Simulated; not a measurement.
The numbers below are computed, except where a source is named.
Ionisation ladder of praseodymium, from Pr to Pr21+. Each ion is in the ground configuration listed by NIST, and IE = E(next ion) - E(this ion). Code: a radial shooting solver on a logarithmic mesh with Libxc functionals. Model: Dirac Kohn-Sham, exchange-only PBE, spin-unpolarised, spherical densities, finite nucleus; open shells fill j = l - 1/2 first; Fermi nuclear charge, rms radius 4.8919 fm.

species          configuration  E (hartree)  IE, Delta-SCF (eV)  IE, NIST (eV)       kind  error (eV)
Pr                [Xe] 4f3 6s2   -9238.9427               5.172          5.470  semi-emp.      -0.298
Pr+               [Xe] 4f3 6s1   -9238.7526              10.280          10.63  semi-emp.      -0.351
Pr2+                  [Xe] 4f3   -9238.3748              20.381         21.624       exp.      -1.243
Pr3+                  [Xe] 4f2   -9237.6259              37.718          38.98  semi-emp.      -1.263
Pr4+                  [Xe] 4f1   -9236.2398              57.593          57.53  semi-emp.      +0.063
Pr5+                      [Xe]   -9234.1232              87.029             82     theory      +5.029
Pr6+     [Kr] 4d10 4f1 5s2 5p4   -9230.9250              93.111             97     theory      -3.889
Pr7+     [Kr] 4d10 4f1 5s2 5p3   -9227.5032              107.55            112     theory        -4.4
Pr8+     [Kr] 4d10 4f1 5s2 5p2   -9223.5507              133.73            131     theory        +2.7
Pr9+         [Kr] 4d10 4f2 5s2   -9218.6363              135.90            148     theory       -12.1
Pr10+        [Kr] 4d10 5s2 5p1   -9213.6422              161.84            162     theory        -0.2
Pr11+            [Kr] 4d10 5s2   -9207.6946              199.58            196     theory        +3.6
Pr12+            [Kr] 4d10 5s1   -9200.3600              217.56          217.0  semi-emp.        +0.5
Pr13+                [Kr] 4d10   -9192.3647              348.25            350     theory        -1.8
Pr14+                 [Kr] 4d9   -9179.5669              379.90            378     theory        +1.9
Pr15+                 [Kr] 4d8   -9165.6060              412.25            412     theory        +0.2
Pr16+                 [Kr] 4d7   -9150.4562              445.29            445     theory        +0.3
Pr17+                 [Kr] 4d6   -9134.0921              479.00            478     theory        +1.0
Pr18+                 [Kr] 4d5   -9116.4891              513.37            516     theory        -2.6
Pr19+                 [Kr] 4d4   -9097.6231              553.41            554     theory        -0.6
Pr20+                 [Kr] 4d3   -9077.2856              589.36            590     theory        -0.6
Pr21+                 [Kr] 4d2   -9055.6270              625.93            627     theory        -1.1

Reference values: NIST Atomic Spectra Database (exp. = measured, semi-emp. = semi-empirical, theory = theoretical value adopted there). The ionisation energy per charge of the ion left behind rises most, in proportion, at Pr13+ ([Kr] 4d10), from 16.736 to 24.875 eV. Against the entries that are not theoretical the mean signed error is -2.9 % and the largest -5.7 %. Spin polarisation and multiplet splitting are left out, so open shells lie too high by an amount that depends on their filling.

Beside tabulated values, note that spin-unpolarised runs miss the spin-polarisation part of the exchange energy of open shells.

Cost: 23 timed runs behind this took 0.1 to 0.22 s of wall time each (median 0.12 s), on one thread (processor not recorded).
